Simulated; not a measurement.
Sg+, configuration [Rn] 5f14 6d2 7s2 7d1 (not the ground configuration). All-electron calculation, scalar-relativistic Kohn-Sham, PBEsol, spin-polarised, spherical densities, point nucleus; open shells are filled with parallel spins first (spin-orbit coupling, left out, can overturn this in heavy ions). Program: a radial shooting solver on a logarithmic mesh with Libxc functionals.

Radial electron density D(r) = 4 pi r^2 rho(r):

```
   r/bohr * D(r) (the largest magnitude, 218, reaches the edge; | marks zero)
 0.001546 |                  *
 0.001828 |                      *
 0.002163 |                         *
 0.002559 |                            *
 0.003051 |                                *
 0.003609 |                                   *
 0.004269 |                                      *
  0.00505 |                                       *
 0.005974 |                                        *
 0.007067 |                                        *
  0.00836 |                                      *
 0.009969 |                                    *
  0.01179 |                                  *
  0.01395 |                                  *
   0.0165 |                                   *
  0.01952 |                                       *
  0.02309 |                                             *
  0.02732 |                                                   *
  0.03257 |                                                      *
  0.03853 |                                                     *
  0.04558 |                                                *
  0.05392 |                                            *
  0.06378 |                                           *
  0.07545 |                                               *
  0.08925 |                                                    *
   0.1064 |                                                    *
   0.1259 |                                             *
   0.1489 |                                     *
   0.1762 |                                   *
   0.2084 |                                       *
   0.2465 |                                        *
   0.2916 |                                 *
   0.3477 |                      *
   0.4114 |                *
   0.4866 |               *
   0.5756 |               *
   0.6809 |             *
   0.8055 |         *
   0.9529 |      *
    1.136 |    *
    1.344 |  *
     1.59 | *
    1.881 |*
    2.225 |*
    2.632 *
    3.113 *
    3.713 *
    4.392 *
    5.195 *
    6.146 *
     7.27 *
      8.6 *
    10.17 *
    12.13 *
    14.35 *
    16.97 *
```

D(r) has 5 maxima, at r = 0.00612, 0.0339, 0.0982, 0.233, 0.536 bohr, and minima at 0.0135, 0.0603, 0.168, 0.456 bohr, inside which lie 1.79, 10.61, 30.24, 63.07 electrons.

Time and hardware: the calculation behind this took 0.47 s on one thread (processor not recorded).
